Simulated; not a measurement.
Input (B3LYP-D3(BJ)/def2-TZVP):

Input:
```yaml
crystal:
  periodic: [false, false, false]
  atoms:
    - {symbol: Ag, position_ang: [-0.48361992, -0.44319816, -0.68241346]}
    - {symbol: F, position_ang: [0.51187128, 0.39927973, 0.70193742]}
basis:
  gaussian:
    orbitals: def2-TZVP
hamiltonian:
  xc: b3lyp
  dispersion: d3bj
total_charge: 1
magnetization: {spin_polarized: true, initial_magnetization: 1}
relax: {f_tol: 0.002, max_steps: 150}
```

End of the output:

```
reference -6708.14361086 eV, -246.5197307561 hartree; 14, 13 occupied and 57, 58 virtual orbitals, 514 factors
relax step   2: F+E_penalty+E_count = -6708.16850702 eV  Δ(F+E_penalty+E_count) = -1.742e-2 eV  max|allowed force component| = 3.234e-1 eV/Å  Δτ_max = 0.0138 Å  (53 SCF iters, accepted)
these checks for a lower state are left out or cut short: starts, cluster_reference, orbital_swaps, neighbouring_geometries, increment
integrals: 0.01 GiB planned
514 factors; their error is unknown
mean field: 0.20 GiB planned
mean field -6708.15212970 eV, -246.5200438178 hartree, gradient 2.1e-6 eV, S^2 0.757237; 0 other end points of the search recorded, 0 dependent functions left out
the calculation of the forces begins
reference -6708.15230218 eV, -246.5200501561 hartree; 14, 13 occupied and 57, 58 virtual orbitals, 514 factors
relax step   3: F+E_penalty+E_count = -6708.17717511 eV  Δ(F+E_penalty+E_count) = -8.668e-3 eV  max|allowed force component| = 3.171e-2 eV/Å  Δτ_max = 0.0185 Å  (54 SCF iters, accepted)
these checks for a lower state are left out or cut short: starts, cluster_reference, orbital_swaps, neighbouring_geometries, increment
integrals: 0.01 GiB planned
514 factors; their error is unknown
mean field: 0.20 GiB planned
mean field evaluation 64: about -6708.1522 eV, gradient 5.3e-2 eV
mean field -6708.15223657 eV, -246.5200477449 hartree, gradient 3.3e-6 eV, S^2 0.757302; 0 other end points of the search recorded, 0 dependent functions left out
the calculation of the forces begins
reference -6708.15240888 eV, -246.5200540772 hartree; 14, 13 occupied and 57, 58 virtual orbitals, 514 factors
relax step   4: F+E_penalty+E_count = -6708.17727899 eV  Δ(F+E_penalty+E_count) = -1.039e-4 eV  max|allowed force component| = 2.410e-4 eV/Å  Δτ_max = 0.0024 Å  (55 SCF iters, accepted)
integrals: 0.01 GiB planned
514 factors; their error is unknown
mean field: 0.20 GiB planned
mean field evaluation 96: about -6708.1522 eV, gradient 9.6e-6 eV
mean field -6708.15223657 eV, -246.5200477449 hartree, gradient 3.3e-6 eV, S^2 0.757302; 2 other end points of the search recorded, 0 dependent functions left out
the calculation of the forces begins
reference -6708.15240888 eV, -246.5200540772 hartree; 14, 13 occupied and 57, 58 virtual orbitals, 514 factors
Total energy: -6708.17745130 eV, -246.5209743692 hartree
Atom 0 at    -0.501802    -0.458586    -0.707698 Å, force    -0.000173    -0.000147    -0.000241 eV/Å
Atom 1 at     0.530053     0.414667     0.727222 Å, force     0.000173     0.000147     0.000241 eV/Å
Dipole moment:    -0.356739    -0.301906    -0.496089 e Å
```

The spin state was set by rule; other spins were not relaxed.
